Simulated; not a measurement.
Reactions of `[AlH2][CH]1[SiH2][SiH]1S`.

Gas-phase electronic energies from the program, PBE0-D4/def2-TZVP geometries. CCSD(T)/CBS adds triple-zeta CCSD(T) − MP2 to the extrapolated MP2 energy (def2 sets, frozen cores). This one scheme is used for every species. Double bonds are as drawn, so ΔE can hold a change between cis and trans. DFT in def2-TZVPP. Each species was taken in one conformer, which may not be the lowest. Close contacts that the SMILES don't draw, and that count in the energies: O···B 1.68 Å in `BCO`.

```csv
reaction,CCSD(T)/CBS(def2) (kJ/mol)
`[AlH2][C@H]1[SiH2][Si@@H]1S` + `BCO` → `OC[BH][AlH2]` + `S[SiH]1C[SiH2]1`,79
`[AlH2][C@H]1[SiH2][Si@@H]1S` + `[NH2][AlH2]` → `[AlH2][NH][AlH2]` + `S[SiH]1C[SiH2]1`,-53
`[AlH2][C@H]1[SiH2][Si@@H]1S` + orthosilicic acid → `O[Si](O)(O)[O][AlH2]` + `S[SiH]1C[SiH2]1`,-117
`[AlH2][C@H]1[SiH2][Si@@H]1S` + `N=CO` → `N=C[O][AlH2]` + `S[SiH]1C[SiH2]1`,?
`[AlH2][C@H]1[SiH2][Si@@H]1S` + `C/C=C/S` → `C/C=C\[S][AlH2]` + `S[SiH]1C[SiH2]1`,-71
```

(1) Fill in the missing values. (Estimate.)

Largest T1 diagnostic: 0.015, for `N=C[O][AlH2]`.

## Answers

(1) The program gave: `[AlH2][C@H]1[SiH2][Si@@H]1S` + `N=CO` → `N=C[O][AlH2]` + `S[SiH]1C[SiH2]1`: -75.5 kJ/mol.

Wall-clock times of runs on species here (6 to 12 atoms): PBE0-D4/def2-TZVPP single point (12 runs), 0.85 to 7 s each; PBE0-D4/def2-TZVP vibrational analysis (10 runs), 23 s to 6 min each. They ran on 2 to 4 threads of various AMD EPYC, Arm Neoverse and Intel Xeon processors (where recorded). Some hosts were shared with other jobs. The program was a development build.
